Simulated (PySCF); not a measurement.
# Substituent effects on chemical shifts

Parent skeleton `[F:1][CH2:2][C:3]1=[CH:4][CH2:5]1`; one hydrogen on atom 4 is replaced by X. Hydrogens on one atom are averaged.

- structure optimised with GFN2-xTB
- shielding tensors at PBE0/pcSseg-1 (GIAO)
- code: PySCF 2.14.0 with density-fitted response routines
- no relativistic terms, a single conformation, averaged over atoms made equivalent by symmetry, fast rotation or ring inversion, gas phase

Scale: CFCl3 for $^{19}$F (170.95 ppm); TMS for $^{13}$C (186.93 ppm), $^{1}$H (31.72 ppm) (reference shieldings calculated alike).

Parent (X = H): F1 -254.3, C2 85.9, C3 125.3, C4 109.8, C5 9.5, H(C2) 5.98, H(C5) 1.13 ppm. Effects are Δδ = δ(X) − δ(H), positive for deshielding.

(1) Order these by the shift of C2, most shielded first.
A. X = CF3
B. X = vinyl
C. X = OiPr
D. X = CH2SiH3

(2) Order these by the shift of H(C5), most shielded first.
A. X = vinyl
B. X = propynyl
C. X = CH2SiH3
D. X = OiPr
E. X = CF3

(3) Order these by the shift of C3, most shielded first.
A. X = cPent
B. X = allyl
C. X = propynyl
D. X = isopropenyl
E. X = CH2SiH3
F. X = OiPr

Results:

(1) D (-9.0 ppm), C (-7.4 ppm), A (-1.7 ppm), B (+1.0 ppm).

(2) C (-0.10 ppm), A (+0.05 ppm), B (+0.18 ppm), E (+0.39 ppm), D (+0.58 ppm).

(3) F (-49.2 ppm), E (-14.8 ppm), A (-12.7 ppm), B (-9.4 ppm), D (-5.4 ppm), C (-1.8 ppm).

Unscaled 19F shifts against computed CFCl3 carry errors that often reach 10 to 50 ppm.

Timing: 9 timed runs behind this (PBE0/pcSseg-1 NMR shielding; inputs of 10 to 23 atoms) needed 13 to 90 s of wall time each (median 55 s), on one thread of Arm Neoverse N1 or Arm Neoverse V1. The hosts were shared with other jobs.
